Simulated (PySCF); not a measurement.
Broadened absorption spectrum of C2H8F2Si2

C2H8F2Si2.
Atom-mapped SMILES: `[CH3:1][C@@H:2]([F:3])[SiH2:4][SiH2:5][F:6]` (hydrogens: H7, H8, H9 on C1; H10 on C2; H11, H12 on Si4; H13, H14 on Si5)

Method: TDDFT PBE0/def2-SVPD, vertical, gas phase, core orbitals frozen in the response (PySCF). One conformer (not necessarily the lowest) at the GFN2-xTB geometry, without solvent, vibrations or thermal averaging. Torsions of this conformer, `[CH3:1][C@@H:2]([F:3])[SiH2:4][SiH2:5][F:6]`: C1–C2–Si4–Si5 -163°, C2–Si4–Si5–F6 -170°.

Computed states:

```
state  E (eV)       f
   S1    6.20   0.029
   S2    6.70   0.044
   S3    7.01   0.011
   S4    7.23   0.011
   S5    7.61  0.0031
   S6    7.63  0.0031
   S7    7.75   0.100
   S8    7.82   0.051
```

Each state is given a Gaussian of 0.3 eV full width at half maximum, with ε(max) = 2.175×10⁸ f / Δν̃ (Δν̃ the width in cm⁻¹). The width is an assumption, not a result. The curve ends short of the highest state used, and states not computed would add to its high-energy end.

**Question.** What does the envelope look like, and where are its maxima?

**Answer.** 
```json
{"λ (nm)": "171.7", "ε (L mol⁻¹ cm⁻¹)": "1283"}
{"λ (nm)": "173.6", "ε (L mol⁻¹ cm⁻¹)": "1416"}
{"λ (nm)": "175.5", "ε (L mol⁻¹ cm⁻¹)": "1433"}
{"λ (nm)": "177.4", "ε (L mol⁻¹ cm⁻¹)": "1460"}
{"λ (nm)": "179.3", "ε (L mol⁻¹ cm⁻¹)": "1729"}
{"λ (nm)": "181.2", "ε (L mol⁻¹ cm⁻¹)": "2494"}
{"λ (nm)": "183.1", "ε (L mol⁻¹ cm⁻¹)": "3519"}
{"λ (nm)": "185.0", "ε (L mol⁻¹ cm⁻¹)": "4043"}
{"λ (nm)": "186.9", "ε (L mol⁻¹ cm⁻¹)": "3576"}
{"λ (nm)": "188.8", "ε (L mol⁻¹ cm⁻¹)": "2454"}
{"λ (nm)": "190.7", "ε (L mol⁻¹ cm⁻¹)": "1429"}
{"λ (nm)": "192.6", "ε (L mol⁻¹ cm⁻¹)": "1001"}
{"λ (nm)": "194.5", "ε (L mol⁻¹ cm⁻¹)": "1227"}
{"λ (nm)": "196.4", "ε (L mol⁻¹ cm⁻¹)": "1841"}
{"λ (nm)": "198.3", "ε (L mol⁻¹ cm⁻¹)": "2412"}
{"λ (nm)": "200.2", "ε (L mol⁻¹ cm⁻¹)": "2568"}
{"λ (nm)": "202.1", "ε (L mol⁻¹ cm⁻¹)": "2218"}
{"λ (nm)": "204.0", "ε (L mol⁻¹ cm⁻¹)": "1569"}
{"λ (nm)": "205.9", "ε (L mol⁻¹ cm⁻¹)": "918"}
{"λ (nm)": "207.8", "ε (L mol⁻¹ cm⁻¹)": "450"}
{"λ (nm)": "209.7", "ε (L mol⁻¹ cm⁻¹)": "186"}
{"λ (nm)": "211.6", "ε (L mol⁻¹ cm⁻¹)": "66"}
{"λ (nm)": "213.5", "ε (L mol⁻¹ cm⁻¹)": "20"}
{"λ (nm)": "215.5", "ε (L mol⁻¹ cm⁻¹)": "5"}
```

Maxima: 200 nm (6.20 eV), ε about 2600, made up of S1 (100%); 185 nm (6.70 eV), ε about 4000, made up of S2 (99%); 175 nm (7.08 eV), ε about 1400, made up of S3 (60%) and S4 (37%) (hardly more than a shoulder) (ε in L mol⁻¹ cm⁻¹; maxima over ε = 5, shares over 10%).

**Question.** Coming from long wavelengths, where does ε first pass 100 L mol⁻¹ cm⁻¹?

**Answer.** At about 211 nm (5.88 eV), 0.32 eV below S1.

**Question.** What would ε be at 6.70 eV, the highest of these maxima, with half the width (0.15 eV)?

**Answer.** About 7960 L mol⁻¹ cm⁻¹ against 4040, a factor of about 1.97; a lone state at its own centre would give exactly 2.

**Question.** On this curve, what absorbance would a 10⁻⁵ mol/L sample give at 193 nm over a 1 cm path?

**Answer.** 193 nm is 6.424 eV, where ε is about 1000 L mol⁻¹ cm⁻¹, so A = ε c l ≈ 0.01 (Beer–Lambert, with the gas-phase spectrum and the assumed width).

The TDDFT PBE0/def2-SVPD run behind this (14 atoms in its input) took 36 s (wall time) on one thread of Arm Neoverse V2, with a peak memory of 0.8 GiB. The host was shared with other jobs.
